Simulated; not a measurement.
Reactions of AlBFH₄N (`[NH2][AlH][BH]F`).

Isolated molecules relaxed with PBE0-D4/def2-TZVP; ΔE leaves out vibrations. CCSD(T)/CBS is the MP2 limit (def2-TZVPP, def2-QZVPP) plus CCSD(T) − MP2 in def2-TZVPP, frozen cores. This one scheme is used for every species. Functionals use def2-TZVPP. For Ge outer-core shells are correlated without core-valence functions, which leaves a few kJ/mol of doubt a bond. Scalar relativity is left out up to krypton. One conformer a species, not always the lowest. Close contacts that the SMILES don't draw, and that count in the energies: H···B 1.32 Å in `CB[BH][AlH][NH2]`.

| reaction | PBE-D4 (kJ/mol) | B2PLYP (kJ/mol) | CCSD/CBS(def2) (kJ/mol) | MP2/CBS(def2) (kJ/mol) |
| --- | --- | --- | --- | --- |
| `[NH2][AlH][BH]F` + `BN=C` → `C=N[BH][AlH][NH2]` + `BF` | -32 | -27 | -24 | -32 |
| `[NH2][AlH][BH]F` + `[NH2][GeH2][OH]` → `[NH2][GeH2][O]BF` + `[NH2][AlH2]` | -199 | -216 | -208 | -215 |
| `[NH2][AlH][BH]F` + `C=N` → `C=[N][AlH][NH2]` + `BF` | -96 | -115 | -109 | -121 |
| `[NH2][AlH][BH]F` + `CC(O)=S` → `F[BH][AlH2]` + `NCC(O)=S` | 174 | 185 | 184 | 190 |
| `[NH2][AlH][BH]F` + `CBCOC` → `CB[BH][AlH][NH2]` + `COCF` | 90 | 130 | 132 | 112 |
| `[NH2][AlH][BH]F` + `O[SiH]1[SiH2]S1` → `[NH2][AlH][SiH]1[SiH2]S1` + `OBF` | -140 | -129 | -127 | -133 |
| `[NH2][AlH][BH]F` + `F[SiH]([SiH3])Cl` → `[NH2][AlH][SiH]([SiH3])Cl` + `FBF` | -93 | -80 | -78 | -82 |
| `[NH2][AlH][BH]F` + `BB(F)OC` → `BB(F)BF` + `C[O][AlH][NH2]` | 16 | 9 | 11 | 8 |
| `[NH2][AlH][BH]F` + propane → `C[CH](C)[AlH][NH2]` + `BF` | -10 | -15 | -15 | -27 |
| `[NH2][AlH][BH]F` + `CON` → `[NH2][AlH][NH2]` + `COBF` | -472 | -507 | -509 | -529 |

Question: Give the CCSD(T)/CBS values in the same order. (Estimate.)

Answer: the program gave: -27, -208, -107, 184, 119, -130, -80, 13, -17, -505 kJ/mol.

Largest T1 diagnostic: 0.017, for `C=N[BH][AlH][NH2]`.

Wall times of runs on species here (4 to 15 atoms): PBE-D4/def2-TZVPP single point (29 runs), 0.4 to 7 s each on 2 to 4 threads, plus one NVIDIA H100 GPU for one of the runs; PBE0-D4/def2-TZVP vibrational analysis (24 runs), 2.1 s to 3.3 min each on 2 to 4 threads, plus one NVIDIA H100 GPU for one of the runs. They ran on various AMD EPYC, Arm Neoverse and Intel Xeon processors (where recorded). Some hosts and some GPUs were shared with other jobs. The program was a development build.
